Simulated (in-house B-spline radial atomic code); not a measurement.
Ionisation energies along the 63-electron series, configuration 1s2 2s2 2p6 3s2 3p6 3d10 4s2 4p6 4d10 4f14 5s2 5p1/2(1), as differences of self-consistent energies. Dirac energy differences include first-order Breit, QED and recoil terms. NIST's values go from ground level to ground level; the uncertainty of those that are theory runs from under 0.1 % in few-electron ions to several per cent in heavy many-electron ones. Computed with a B-spline radial code for spherical atoms: Dirac-Hartree-Fock, jj configuration that fills j = l - 1/2 first, finite nuclei.

```json
{"ion": "Bk34+", "configuration after": "[Kr] 4d10 4f14 5s2", "ionisation energy (eV)": "1239.1", "IE/(q+1)² (eV)": "1.0115", "-ε less Coulomb ΔSCF (eV)": "0.52568", "Breit and QED recoil part (eV)": "-2.2831", "tabulated value (eV)": "1240", "tabulated kind": "tabulated theory", "computed minus tabulated (eV)": "-0.9"}
{"ion": "Cf35+", "configuration after": "[Kr] 4d10 4f14 5s2", "ionisation energy (eV)": "1301.0", "IE/(q+1)² (eV)": "1.0038", "-ε less Coulomb ΔSCF (eV)": "0.53305", "Breit and QED recoil part (eV)": "-2.4371", "tabulated value (eV)": "1300", "tabulated kind": "tabulated theory", "computed minus tabulated (eV)": "1.0"}
{"ion": "Es36+", "configuration after": "[Kr] 4d10 4f14 5s2", "ionisation energy (eV)": "?", "IE/(q+1)² (eV)": "?", "-ε less Coulomb ΔSCF (eV)": "?", "Breit and QED recoil part (eV)": "?", "tabulated value (eV)": "?", "tabulated kind": "tabulated theory", "computed minus tabulated (eV)": "?"}
{"ion": "Fm37+", "configuration after": "[Kr] 4d10 4f14 5s2", "ionisation energy (eV)": "?", "IE/(q+1)² (eV)": "?", "-ε less Coulomb ΔSCF (eV)": "?", "Breit and QED recoil part (eV)": "?", "tabulated value (eV)": "?", "tabulated kind": "tabulated theory", "computed minus tabulated (eV)": "?"}
{"ion": "Md38+", "configuration after": "[Kr] 4d10 4f14 5s2", "ionisation energy (eV)": "1496.7", "IE/(q+1)² (eV)": "0.98401", "-ε less Coulomb ΔSCF (eV)": "0.55704", "Breit and QED recoil part (eV)": "-2.9489", "tabulated value (eV)": "1480", "tabulated kind": "tabulated theory", "computed minus tabulated (eV)": "16.7"}
{"ion": "No39+", "configuration after": "[Kr] 4d10 4f14 5s2", "ionisation energy (eV)": "1565.3", "IE/(q+1)² (eV)": "0.97833", "-ε less Coulomb ΔSCF (eV)": "0.5657", "Breit and QED recoil part (eV)": "-3.1373", "tabulated value (eV)": "1550", "tabulated kind": "tabulated theory", "computed minus tabulated (eV)": "15.3"}
```

(1) Fill in the row of Es36+.

(2) Fill in the row of Fm37+.

Answers

(1) ionisation energy (eV): 1364.5; IE/(q+1)² (eV): 0.99674; -ε less Coulomb ΔSCF (eV): 0.54073; Breit and QED recoil part (eV): -2.5992; tabulated value (eV): 1360; computed minus tabulated (eV): 4.5.

(2) ionisation energy (eV): 1429.8; IE/(q+1)² (eV): 0.99013; -ε less Coulomb ΔSCF (eV): 0.54872; Breit and QED recoil part (eV): -2.7696; tabulated value (eV): 1420; computed minus tabulated (eV): 9.8.

Time and hardware: 12 timed runs behind this took 0.62 to 1.5 s of wall time each (median 0.87 s), on one thread (processor not recorded).
